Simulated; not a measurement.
Born–Oppenheimer molecular dynamics of CH$_{4}$ClFN$_{2}$Sn (10 atoms, charge 0, multiplicity 1). It starts at the highest image of a converged band. Of that band: Neighbouring images differ by up to 1.9 eV, so the band resolves the path poorly. A vibrational analysis at the climbing image gives one clearly imaginary mode, 998i cm⁻¹: a first-order saddle point.

Method: RKS PBE0-D4/def2-SVP.

```json
{
  "ensemble": "NVE (velocity Verlet)",
  "time step": "0.5 fs",
  "steps asked": "158",
  "starting velocities drawn for": "300 K",
  "seed": "12214"
}
```

First frame:

```xyz
10
Properties=species:S:1:pos:R:3
F -1.102 -2.938 0.781
Sn 0.102 -1.402 0.841
Cl 1.956 -2.200 -0.454
N -0.806 0.012 -0.563
C -0.296 1.157 -0.048
N 0.950 1.073 0.587
H -1.777 0.048 -0.871
H -0.972 1.914 0.390
H 0.470 1.828 -0.683
H 1.557 0.458 0.023
```

Question: What does the run give?

Answer: The run went to its last step.

* steps done: 158
* time covered: 79 fs
* mean temperature over the second half: 1036 K
* spread of the potential energy over the second half: 18.7 meV per atom
* mean potential energy of the second half above the start: -76.1 meV per atom

The conserved energy stayed within 0.075 meV per atom of its start (net change -0.033 meV per atom), so the integration is sound. The system heated up, since it started high on the potential surface and ran downhill. A run of 0.079 ps of so small a system gives no equilibrium averages. The orbitals stay closed-shell, which can raise the energy where a bond breaks towards radicals; this wasn't checked here.

Question: What happens to the structure?

Answer: The step under study would form N4–H9 and break C5–H9. These pairs go: N4–H9 2.22 → 2.06 Å, C5–H9 1.20 → 1.13 Å. In the last frame they stand as before the step (other bonds may differ from the relaxed reactants and products). Also joined: Sn2–N6 2.63 → 2.11 Å. It ends as one piece, CH4ClFN2Sn. Pairs count as bonded within 1.25 times the sum of covalent radii (0.12 Å more for H–H). This is one draw of velocities; another would differ in detail.

Question: How do temperature and energy run in time?

Answer: 
| time (fs) | T (K) | potential energy less start (eV) | conserved less start (meV/atom) |
| --- | --- | --- | --- |
| 0.0 | 300 | 0.000 | 0.00 |
| 2.5 | 253 | 0.049 | 0.05 |
| 5.0 | 195 | 0.109 | 0.04 |
| 7.5 | 161 | 0.144 | 0.07 |
| 10.0 | 208 | 0.095 | 0.04 |
| 12.5 | 276 | 0.025 | 0.04 |
| 15.0 | 337 | -0.038 | 0.04 |
| 17.5 | 410 | -0.114 | 0.03 |
| 20.0 | 491 | -0.197 | 0.04 |
| 22.5 | 567 | -0.276 | -0.01 |
| 25.0 | 546 | -0.254 | 0.02 |
| 27.5 | 488 | -0.194 | 0.03 |
| 30.0 | 465 | -0.170 | 0.08 |
| 32.5 | 574 | -0.283 | 0.03 |
| 35.0 | 722 | -0.436 | 0.03 |
| 37.5 | 855 | -0.574 | -0.02 |
| 40.0 | 871 | -0.590 | 0.02 |
| 42.5 | 841 | -0.559 | 0.03 |
| 45.0 | 835 | -0.553 | 0.04 |
| 47.5 | 901 | -0.621 | 0.04 |
| 50.0 | 1024 | -0.749 | -0.02 |
| 52.5 | 1052 | -0.778 | 0.00 |
| 55.0 | 986 | -0.710 | -0.01 |
| 57.5 | 868 | -0.587 | 0.06 |
| 60.0 | 856 | -0.575 | 0.04 |
| 62.5 | 931 | -0.652 | 0.04 |
| 65.0 | 1057 | -0.782 | 0.00 |
| 67.5 | 1129 | -0.857 | 0.01 |
| 70.0 | 1150 | -0.879 | 0.03 |
| 72.5 | 1193 | -0.923 | 0.04 |
| 75.0 | 1320 | -1.055 | 0.03 |
| 77.5 | 1450 | -1.190 | -0.04 |

Time of the run: 8.7 min on 2 threads of Intel(R) Xeon(R) Platinum 8488C (Sapphire Rapids) (shared host), peak memory 0.35 GiB.
